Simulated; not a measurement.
The same ligand exchange along the group B, Al, Ga, In.

Gas-phase electronic energies from the program, PBE0-D4/def2-TZVP geometries. CCSD(T)/CBS adds triple-zeta CCSD(T) − MP2 to the extrapolated MP2 energy (def2 sets, frozen cores). Small cases extrapolate CCSD(T) itself. DFT in def2-TZVPP. B3LYP here is the variant with VWN-RPA as its local correlation; programs differ in this. Elements past krypton have def2 core potentials. For Ga, In outer-core shells are correlated without core-valence functions, which leaves a few kJ/mol of doubt a bond. Scalar relativity is left out up to krypton. Each species was taken in one conformer, which may not be the lowest.

```
                                                   reaction  B3LYP-D4 (kJ/mol)
                           `CB(N)O` + HCl → `CB(N)Cl` + H₂O                 23
`[CH3][Al]([NH2])[OH]` + HCl → `[CH3][Al]([NH2])[Cl]` + H₂O                -34
`[CH3][Ga]([NH2])[OH]` + HCl → `[CH3][Ga]([NH2])[Cl]` + H₂O                -71
`[CH3][In]([NH2])[OH]` + HCl → `[CH3][In]([NH2])[Cl]` + H₂O                -99
```

(1) Give the CCSD(T)/CBS values in the same order. (Best estimate.)

Largest T1 diagnostic: 0.015, for `[CH3][In]([NH2])[OH]`.

Extrapolated directly: `CB(N)O` + HCl → `CB(N)Cl` + H₂O.

Answers

(1) The program gave: 18, -38, -71, -98 kJ/mol.

Wall times of runs on species here (2 to 10 atoms): PBE0-D4/def2-TZVPP single point (10 runs), 0.2 to 3.6 s each; PBE0-D4/def2-TZVP vibrational analysis (10 runs), 0.8 s to 2.7 min each. They ran on 2 to 4 threads of various AMD EPYC, Arm Neoverse and Intel Xeon processors (where recorded). Some hosts were shared with other jobs. The program was a development build.
